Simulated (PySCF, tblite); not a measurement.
Structures optimised with GFN2-xTB, isolated species. One conformer each, none proved a minimum here. Atom numbers follow the mapped SMILES.

Question: Rank these C–C bonds from shortest to longest.
A. C2–C3 in `[CH2:1]=[C:2]=[C:3]([SiH3:4])[Si@@H:5]([Cl:6])[CH2:7][CH3:8]` with C2–C3–Si5–Cl6 -118°, C3–Si5–C7–C8 -178°
B. C2–C4 in `[CH2:1]=[C:2]([Cl:3])[CH2:4][O:5][C:6](=[O:7])[O:8][CH3:9]` with C1–C2–C4–O5 0°, C2–C4–O5–C6 180°, C4–O5–C6–O7 0°, O5–C6–O8–C9 180°
C. C1–C2 in `[CH3:1][CH2:2]/[CH:3]=[C:4](\[C:5]#[N:6])[C:7]([F:8])([F:9])[F:10]` with C1–C2–C3–C4 -118°
D. C3–C4 in `[CH:1]#[C:2][c:3]1[cH:4][cH:5][p:6][c:7]([C:8]([F:9])([F:10])[F:11])[cH:12]1`
E. C2–C4 in `[F:1][C:2]1([Cl:3])[CH:4]=[CH:5]1`

Answer: A (1.299 Å), D (1.399 Å), E (1.471 Å), B (1.499 Å), C (1.532 Å).

- 1.299 Å: drawn double, central carbon of cumulated double bonds to outer carbon of cumulated double bonds
- 1.399 Å: aromatic, substituted aromatic carbon to aromatic CH carbon, in a 6-membered ring
- 1.471 Å: drawn single, sp3 C–F carbon to alkene CH carbon, in a 3-membered ring
- 1.499 Å: drawn single, vinylic C–Cl carbon to sp3 carbon bound to oxygen
- 1.532 Å: drawn single, methyl carbon to allylic carbon

Question: Order these C–C–C angles, narrowest first.
A. C2–C4–C5 in `[F:1][C:2]1([Cl:3])[CH:4]=[CH:5]1`
B. C1–C2–C4 in `[CH2:1]=[C:2]([Cl:3])[CH2:4][O:5][C:6](=[O:7])[O:8][CH3:9]` with C1–C2–C4–O5 0°, C2–C4–O5–C6 180°, C4–O5–C6–O7 0°, O5–C6–O8–C9 180°
C. C1–C2–C3 in `[CH2:1]=[C:2]=[C:3]([SiH3:4])[Si@@H:5]([Cl:6])[CH2:7][CH3:8]` with C2–C3–Si5–Cl6 -118°, C3–Si5–C7–C8 -178°
D. C3–C12–C7 in `[CH:1]#[C:2][c:3]1[cH:4][cH:5][p:6][c:7]([C:8]([F:9])([F:10])[F:11])[cH:12]1`
E. C5–C4–C7 in `[CH3:1][CH2:2]/[CH:3]=[C:4](\[C:5]#[N:6])[C:7]([F:8])([F:9])[F:10]` with C1–C2–C3–C4 -118°

Answer: A (63.5°), E (114.2°), D (122.9°), B (126.3°), C (179.5°).

All values are computed, not measured.

Time and hardware: on one thread of Arm Neoverse N1 or Intel Xeon Platinum 8259CL (where recorded), GFN2-xTB geometry optimisation in tblite, 3.6 s. Some hosts were shared with other jobs, which can slow a run.
